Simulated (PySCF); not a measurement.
The aim was a calculation of C$_{2}$H$_{10}$BN, triplet, at the geometry of the source list (a higher spin typed on purpose: for a closed-shell molecule this is an excited state) with CASSCF(8,6)/6-31G in PySCF.

The PySCF input:
```python
from pyscf import gto, scf, mcscf
import numpy

mol = gto.Mole()
mol.atom = '''
    B     1.26020000    0.28390000    0.81230000
    H     1.85310000   -0.72140000    1.06560000
    H     1.76700000    0.91240000   -0.06500000
    H     1.04010000    0.93760000    1.78550000
    C    -0.11100000   -1.14090000   -0.83980000
    N    -0.21510000   -0.19050000    0.25820000
    C    -1.04030000    0.95310000   -0.10690000
    H    -1.09610000   -1.46880000   -1.18590000
    H     0.41770000   -0.66490000   -1.66360000
    H     0.46640000   -2.00490000   -0.51880000
    H    -0.62900000   -0.65580000    1.06190000
    H    -2.04250000    0.64620000   -0.42110000
    H    -0.55490000    1.48450000   -0.92360000
    H    -1.11570000    1.62940000    0.74110000
'''
mol.basis = '6-31g'
mol.spin = 2
mol.verbose = 3
mol.build()

mf = scf.ROHF(mol)
mf.kernel()
mc = mcscf.CASSCF(mf, 8, 6)
mc.fix_spin_(ss=2.0)
mc.kernel()
occ = numpy.linalg.eigvalsh(mc.fcisolver.make_rdm1(mc.ci, mc.ncas, mc.nelecas))[::-1]
ss = mc.fcisolver.spin_square(mc.ci, mc.ncas, mc.nelecas)[0]
print('natural occupations', occ.round(4), ' <S^2>', round(ss, 4))
```

Output, abridged:

```
converged SCF energy = -160.260838580094
CASSCF energy = -160.310591003340
CASCI E = -160.310591003340  E(CI) = -9.11575853212344  S^2 = 2.0000000
natural occupations [1.9812 1.9733 1.0008 0.9986 0.025  0.0155 0.0036 0.002 ]  <S^2> 2.0
```

Problem. Find the mistake and give the fix.

Solution. The numbers of orbitals and electrons are swapped; PySCF takes orbitals first. The run ends without an error, but with the wrong result: -160.31059 Eh against -160.27729 Eh for the correct input (-20.90 kcal/mol). Mend: CASSCF(mf, 6, 8).
```diff
 mf.kernel()
-mc = mcscf.CASSCF(mf, 8, 6)
+mc = mcscf.CASSCF(mf, 6, 8)
 mc.fix_spin_(ss=2.0)
```
